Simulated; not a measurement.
Species: Mt. Configuration: [Rn] 5f14 6d7 7s1.75 7p0.25 (fractional occupations, a model configuration). Method: non-relativistic Kohn-Sham, TPSS, spin-polarised, spherical densities, point nucleus; open shells are filled with parallel spins first (spin-orbit coupling, left out, can overturn this in heavy ions); meta-GGA in the generalised Kohn-Sham scheme; relativity is left out, which matters for an element this heavy; computed with a radial shooting solver on a logarithmic mesh with Libxc functionals.

Radial electron density D(r) = 4 pi r^2 rho(r):

| r (bohr) | D(r) (e/bohr) | spin D(r) |
|---|---|---|
| 0.0004619 | 2.279 | 0.00000813 |
| 0.0005464 | 3.131 | 0.0000112 |
| 0.0006463 | 4.287 | 0.0000153 |
| 0.0007646 | 5.846 | 0.0000208 |
| 0.0009044 | 7.935 | 0.0000282 |
| 0.00107 | 10.71 | 0.0000380 |
| 0.001266 | 14.36 | 0.0000508 |
| 0.001497 | 19.11 | 0.0000673 |
| 0.001771 | 25.19 | 0.0000883 |
| 0.002095 | 32.85 | 0.000114 |
| 0.002478 | 42.30 | 0.000145 |
| 0.002932 | 53.64 | 0.000181 |
| 0.003468 | 66.83 | 0.000220 |
| 0.004102 | 81.54 | 0.000257 |
| 0.004853 | 97.09 | 0.000288 |
| 0.00574 | 112.4 | 0.000303 |
| 0.006791 | 126.0 | 0.000290 |
| 0.008033 | 136.2 | 0.000237 |
| 0.009502 | 141.8 | 0.000143 |
| 0.01124 | 142.3 | 0.0000299 |
| 0.0133 | 138.8 | -0.0000189 |
| 0.01573 | 134.6 | 0.000196 |
| 0.01861 | 134.3 | 0.00108 |
| 0.02201 | 142.1 | 0.00338 |
| 0.02604 | 159.4 | 0.00830 |
| 0.0308 | 182.3 | 0.0175 |
| 0.03644 | 202.1 | 0.0330 |
| 0.0431 | 209.4 | 0.0556 |
| 0.05099 | 202.0 | 0.0837 |
| 0.06031 | 188.8 | 0.110 |
| 0.07135 | 184.9 | 0.120 |
| 0.0844 | 196.6 | 0.0995 |
| 0.09984 | 210.8 | 0.0484 |
| 0.1181 | 206.2 | -0.00287 |
| 0.1397 | 179.7 | 0.00000261 |
| 0.1653 | 156.3 | 0.0842 |
| 0.1955 | 157.5 | 0.190 |
| 0.2313 | 167.7 | 0.198 |
| 0.2736 | 151.6 | 0.0799 |
| 0.3236 | 107.3 | -0.00299 |
| 0.3828 | 71.03 | 0.133 |
| 0.4528 | 65.46 | 0.390 |
| 0.5357 | 72.30 | 0.438 |
| 0.6337 | 66.14 | 0.169 |
| 0.7496 | 47.39 | -0.0447 |
| 0.8867 | 30.68 | 0.233 |
| 1.049 | 21.94 | 1.00 |
| 1.241 | 17.40 | 1.82 |
| 1.468 | 13.09 | 2.17 |
| 1.736 | 8.692 | 1.98 |
| 2.054 | 5.230 | 1.50 |
| 2.43 | 3.052 | 0.991 |
| 2.874 | 1.830 | 0.595 |
| 3.4 | 1.123 | 0.335 |
| 4.022 | 0.6658 | 0.179 |
| 4.758 | 0.3576 | 0.0905 |
| 5.628 | 0.1691 | 0.0435 |
| 6.658 | 0.07000 | 0.0209 |
| 7.876 | 0.02519 | 0.0100 |
| 9.316 | 0.007847 | 0.00436 |
| 11.02 | 0.002104 | 0.00153 |
| 13.04 | 0.0004717 | 0.000408 |

D(r) has 5 maxima, at r = 0.0105, 0.0428, 0.106, 0.233, 0.549 bohr, and minima at 0.0173, 0.0685, 0.178, 0.428 bohr, inside which lie 1.88, 11.39, 31.72, 61.86 electrons.

Cost: the run behind this took 0.39 s on one thread (processor not recorded).
